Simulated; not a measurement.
Th XLV, configuration [Kr] 4d10. Calculated with a radial shooting solver on a logarithmic mesh with Libxc functionals: Dirac Kohn-Sham, BLYP, spin-unpolarised, spherical densities, finite nucleus; Fermi nuclear charge, rms radius 5.7848 fm.

Unscreened Slater integrals over Kohn-Sham orbitals (hartree). Large and small components are both included.

\begin{tabular}{lr}
integral & value \\ \hline
F0(4d5/2,4d5/2) & 2.7010 \\
F2(4d5/2,4d5/2) & 1.3727 \\
F4(4d5/2,4d5/2) & 0.93439 \\
F0(4d5/2,4d3/2) & 2.7324 \\
F2(4d5/2,4d3/2) & 1.3848 \\
G2(4d5/2,4d3/2) & 1.3739 \\
G4(4d5/2,4d3/2) & 0.93561 \\
F0(4d5/2,4p3/2) & 2.6812 \\
F2(4d5/2,4p3/2) & 1.3667 \\
G1(4d5/2,4p3/2) & 1.6828 \\
G3(4d5/2,4p3/2) & 1.0817 \\
F0(4d5/2,4p1/2) & 2.7959 \\
G3(4d5/2,4p1/2) & 1.1285 \\
F0(4d3/2,4d3/2) & 2.7654 \\
F2(4d3/2,4d3/2) & 1.3999 \\
F0(4d3/2,4p3/2) & 2.7113 \\
F2(4d3/2,4p3/2) & 1.3754 \\
G1(4d3/2,4p3/2) & 1.6667 \\
G3(4d3/2,4p3/2) & 1.0754 \\
F0(4d3/2,4p1/2) & 2.8318 \\
G1(4d3/2,4p1/2) & 1.8178 \\
F0(4p3/2,4p3/2) & 2.6703 \\
F2(4p3/2,4p3/2) & 1.3832 \\
F0(4p3/2,4p1/2) & 2.7799 \\
G2(4p3/2,4p1/2) & 1.3684 \\
F0(4p1/2,4p1/2) & 2.9126 \\
\end{tabular}

The run behind this took 0.13 s (wall time) on one thread (processor not recorded).
